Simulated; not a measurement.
Tc13+, 30 electrons, occupied as [Ar] 3d10 4s2 (the NIST ground configuration).

All-electron calculation, scalar-relativistic Kohn-Sham, LB94 model potential, spin-polarised, spherical densities, finite nucleus; Fermi nuclear charge, rms radius 4.4112 fm. Program: a radial shooting solver on a logarithmic mesh with Libxc functionals.

Energy parts (hartree):
kinetic: 4381.35690
electron-nucleus: -9893.58578
Hartree: 1402.95543
(The LB94 potential has no energy functional, so no total or exchange-correlation energy is given.)

Orbitals (lengths in bohr, moments of r in powers of bohr):
orbital  occ.  eigenvalue (hartree)      <r^4>   <1/r>
1s          2             -782.0505  6.461e-06   44.76
2s          2             -121.0770   0.001177   10.11
2p          6             -109.6772  0.0008398   9.833
3s          2             -29.56844    0.05816   3.491
3p          6             -25.80438    0.06249   3.337
3d         10             -19.71728    0.06182   3.133
4s          2             -11.75923      1.293   1.513
4p          0             -10.52048      1.588   1.426
4d          0              -8.60754      2.243   1.285
4f          0              -6.72107      3.043   1.037
5s          0              -6.43084      12.68  0.8485

The highest occupied level is 4s at -319.98 eV. Summed over all electrons, <r^2> = 5.492 bohr^2, which gives a Langevin (diamagnetic) susceptibility term of -4.35 x 10^-6 cm^3/mol.

The run behind this took 6.3 s of wall time on one thread (processor not recorded).
